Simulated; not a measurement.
Ionisation ladder of neptunium, from Np66+ to Np87+. Each ion is in the ground configuration listed by NIST, and IE = E(next ion) - E(this ion). Calculated with a radial shooting solver on a logarithmic mesh with Libxc functionals: scalar-relativistic Kohn-Sham, exchange-only LDA, spin-polarised, spherical densities, point nucleus; open shells are filled with parallel spins first (spin-orbit coupling, left out, can overturn this in heavy ions).

| species | configuration | E (hartree) | IE, Delta-SCF (eV) | -e(HOMO) (eV) | HOMO | <r> HOMO (bohr) | IE, NIST (eV) | kind | error (eV) |
|---|---|---|---|---|---|---|---|---|---|
| Np66+ | [Ar] 3d9 | -24667.5094 | 7859.6 | 7778.7 | 3d down | 0.131 | 7770 | theory | +89.6 |
| Np67+ | [Ar] 3d8 | -24378.6739 | 8032.2 | 7950.9 | 3d down | 0.130 | 7950 | theory | +82.2 |
| Np68+ | [Ar] 3d7 | -24083.4974 | 8205.4 | 8123.8 | 3d down | 0.130 | 8130 | theory | +75.4 |
| Np69+ | [Ar] 3d6 | -23781.9538 | 8379.1 | 8297.4 | 3d down | 0.129 | 8310 | theory | +69.1 |
| Np70+ | [Ar] 3d5 | -23474.0265 | 8602.8 | 8518.2 | 3d up | 0.128 | 8480 | theory | +122.8 |
| Np71+ | [Ar] 3d4 | -23157.8787 | 8782.7 | 8697.6 | 3d up | 0.127 | 8890 | theory | -107.3 |
| Np72+ | [Ar] 3d3 | -22835.1211 | 8963.4 | 8877.9 | 3d up | 0.126 | 9070 | theory | -106.6 |
| Np73+ | [Ar] 3d2 | -22505.7220 | 9144.8 | 9059.0 | 3d up | 0.126 | 9270 | theory | -125.2 |
| Np74+ | [Ar] 3d1 | -22169.6564 | 9326.6 | 9240.7 | 3d up | 0.125 | 9450 | theory | -123.4 |
| Np75+ | [Ar] | -21826.9092 | 10254.9 | 10181.5 | 3p | 0.139 | 9970 | theory | +284.9 |
| Np76+ | [Ne] 3s2 3p5 | -21450.0483 | 10416.1 | 10343.0 | 3p down | 0.139 | 10130 | theory | +286.1 |
| Np77+ | [Ne] 3s2 3p4 | -21067.2654 | 10574.6 | 10502.9 | 3p down | 0.138 | 10300 | theory | +274.6 |
| Np78+ | [Ne] 3s2 3p3 | -20678.6578 | 10781.7 | 10705.7 | 3p up | 0.138 | 10470 | theory | +311.7 |
| Np79+ | [Ne] 3s2 3p2 | -20282.4361 | 10946.0 | 10870.3 | 3p up | 0.137 | 11730 | theory | -784.0 |
| Np80+ | [Ne] 3s2 3p1 | -19880.1793 | 11107.5 | 11033.1 | 3p up | 0.137 | 11930 | theory | -822.5 |
| Np81+ | [Ne] 3s2 | -19471.9850 | 12365.4 | 12296.6 | 3s | 0.135 | 12320 | theory | +45.4 |
| Np82+ | [Ne] 3s1 | -19017.5661 | 12547.6 | 12477.7 | 3s up | 0.135 | 12500 | theory | +47.6 |
| Np83+ | [Ne] | -18556.4504 | 26939 | 26736 | 2p | 0.0518 | 25870 | theory | +1069.1 |
| Np84+ | [He] 2s2 2p5 | -17566.4552 | 27375 | 27173 | 2p down | 0.0515 | 26300 | theory | +1074.7 |
| Np85+ | [He] 2s2 2p4 | -16560.4532 | 27801 | 27604 | 2p down | 0.0513 | 26770 | theory | +1031.4 |
| Np86+ | [He] 2s2 2p3 | -15538.7696 | 28380 | 28168 | 2p up | 0.0509 | 27210 | theory | +1169.5 |
| Np87+ | [He] 2s2 2p2 | -14495.8414 | 28826 | 28615 | 2p up | 0.0507 | 31910 | theory | -3084.2 |

Reference values: NIST Atomic Spectra Database (exp. = measured, semi-emp. = semi-empirical, theory = theoretical value adopted there). The ionisation energy per charge of the ion left behind rises most, in proportion, at Np83+ ([Ne]), from 151.18 to 320.70 eV. Open shells are spherical and high-spin; term and fine-structure splittings are not resolved. Spin-orbit splitting is averaged out at the scalar-relativistic level.

Time and hardware: 23 timed runs behind this took 0.06 to 0.16 s of wall time each (median 0.13 s), on one thread (processor not recorded).
